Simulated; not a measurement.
Reactions of CH$_{3}$NOSn, SMILES `O=C=[N][SnH3]`.

Calculated with an electronic-structure code (gas phase, PBE0-D4/def2-TZVP geometries, no zero-point term in ΔE). CCSD(T)/CBS is the MP2 limit (def2-TZVPP, def2-QZVPP) plus CCSD(T) − MP2 in def2-TZVPP, frozen cores. This one scheme is used for every species, atoms too. DFT in def2-TZVPP. No spin–orbit coupling; open shells (•) take unrestricted orbitals. Spin–orbit coupling would lower the free atoms: a little for C, O; strongly for Sn. def2 core potentials past Kr. For Se, Sn outer-core shells are correlated without core-valence functions, so the limit isn't a true one: a few kJ/mol of doubt a bond, and 10 to 20 or more in all where bonds break to atoms. Scalar relativity is left out up to krypton. One conformer a species, not always the lowest.

```
                                                 reaction  CCSD(T)/CBS(def2) (eV)
    `O=C=[N][SnH3]` + propane → `CC[CH2][SnH3]` + `N=C=O`                    0.73
                  `O=C=[N][SnH3]` → H• + `O=C=[N][SnH2]`•                    3.50
       `O=C=[N][SnH3]` + `NCF` → `FC[NH][SnH3]` + `N=C=O`                    0.57
        `O=C=[N][SnH3]` + `CCS` → `CC[S][SnH3]` + `N=C=O`                       ?
      `O=C=[N][SnH3]` + `[CH3]`• → `O=C=[N][SnH2]`• + CH₄                   -1.39
     `O=C=[N][SnH3]` + `C[SeH]` → `C[Se][SnH3]` + `N=C=O`                       ?
              `O=C=[N][SnH3]` → C• + 3 H• + N• + O• + Sn•                   25.77
                 `O=C=[N][SnH3]` → `[N]=C=O`• + `[SnH3]`•                       ?
            `O=C=[N][SnH3]` + H–F → `[F][SnH3]` + `N=C=O`                   -0.02
`O=C=[N][SnH3]` + `[SiH3]S` → `[SiH3][S][SnH3]` + `N=C=O`                   -0.23
```

Question: Fill in the missing values. (An estimate is asked.)

Answer: Computed: `O=C=[N][SnH3]` + `CCS` → `CC[S][SnH3]` + `N=C=O`: -0.11 eV; `O=C=[N][SnH3]` + `C[SeH]` → `C[Se][SnH3]` + `N=C=O`: -0.30 eV; `O=C=[N][SnH3]` → `[N]=C=O`• + `[SnH3]`•: +4.22 eV.

Largest T1 diagnostic: 0.026, for `[N]=C=O`•, so its coupled-cluster energy is less sure.

Wall times of runs on species here (2 to 14 atoms): PBE0-D4/def2-TZVPP single point (19 runs), 0.15 to 4.8 s each on 2 to 4 threads; MP2/def2-QZVPP single point (13 runs), 3.6 to 34 s each on 2 to 4 threads; PBE0-D4/def2-TZVP relaxation (19 runs), 0.76 to 41 s each on 2 to 4 threads; CCSD(T)/def2-TZVPP single point (19 runs), 0.25 s to 6 min each on 2 to 4 threads; CCSD(T)/def2-QZVPP single point (6 runs), 0.75 to 88 s each on 2 threads; PBE0-D4/def2-TZVP vibrational analysis (16 runs), 1.2 s to 2.8 min each on 2 to 4 threads. They ran on various Arm Neoverse and Intel Xeon processors (where recorded). Some hosts were shared, and the program was a development build.
